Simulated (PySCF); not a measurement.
C₅H₇PS₂.
Numbering: `[CH3:1][S:2][c:3]1[cH:4][s:5][c:6]([CH3:7])[p:8]1` (hydrogens: H9, H10, H11 on C1; H12 on C4; H13, H14, H15 on C7)

Structure used (GFN2-xTB), in Å, numbered top down from 1:
```
atom  x, y, z in Å
C1    -3.0746    0.5007    0.1573
S2    -2.4227   -1.1495    0.5358
C3    -0.6898   -0.8620    0.3815
C4     0.1804   -1.8834    0.5875
S5     1.8486   -1.5294    0.4205
C6     1.6206    0.1379    0.0267
C7     2.8293    0.9727   -0.2355
P8     0.0143    0.7272   -0.0382
H9    -2.6989    1.2155    0.8850
H10   -4.1552    0.4257    0.2269
H11   -2.7790    0.7865   -0.8491
H12   -0.0947   -2.8898    0.8444
H13    3.4067    0.5656   -1.0660
H14    2.5313    1.9903   -0.4811
H15    3.4792    1.0000    0.6400
```

The calculation used PySCF 2.14.0, density-fitted response routines, TDDFT CAM-B3LYP/def2-SVPD, vertical, gas phase, core orbitals frozen in the response.

Ground-to-excited transition dipoles (e·a0, same axes as the geometry; the sign carries no meaning), for the states with f of 0.002 or more among the lowest 8:

```tsv
state	E (eV)	μx	μy	μz
S1	4.183	-0.085	0.557	-0.132
S2	4.848	-0.768	0.190	-0.010
S5	5.369	-0.024	-0.038	-0.150
S6	5.446	1.545	0.031	-0.085
S8	5.778	-0.018	-0.068	-0.270
```

(1) What oscillator strength does each state have?

(2) Label these states by symmetry in Cs.

(3) What angle do the transition dipoles of S1 and S2 make?

(4) How is the summed strength of these states shared among x, y and z?

(5) What peak molar absorption coefficient would the strongest computed level give as a lone Gaussian band 0.3 eV wide at half height?

Results:

(1) f = (2/3) ΔE |μ|² with ΔE in hartree (27.2114 eV).

| state | \|μ\|² (au) | \|μ\| (D) | f |
| --- | --- | --- | --- |
| S1 | 0.334 | 1.47 | 0.034 |
| S2 | 0.626 | 2.01 | 0.074 |
| S5 | 0.024 | 0.40 | 0.003 |
| S6 | 2.395 | 3.93 | 0.320 |
| S8 | 0.078 | 0.71 | 0.011 |

(2) Polarised normal to the mirror plane, so A″: S5 and S8. Polarised in the mirror plane, so A′: S1, S2 and S6.

(3) |cos θ| = |μa·μb| / (|μa| |μb|) = 0.38, so θ ≈ 68° (taken between 0 and 90°, since the signs are arbitrary).

(4) (2/3) Σ ΔE μα² gives 0.389 for x, 0.037 for y and 0.016 for z, 0.442 in all.

(5) ε(max) = 2.175×10⁸ f / FWHM, with the width in cm⁻¹. S6: 2.175×10⁸ × 0.3195 / 2420 ≈ 29000 L mol⁻¹ cm⁻¹.

One conformer stands for the species.

The TDDFT CAM-B3LYP/def2-SVPD run behind this (15 atoms in its input) took 2.2 min (wall time) on one thread (processor not recorded).
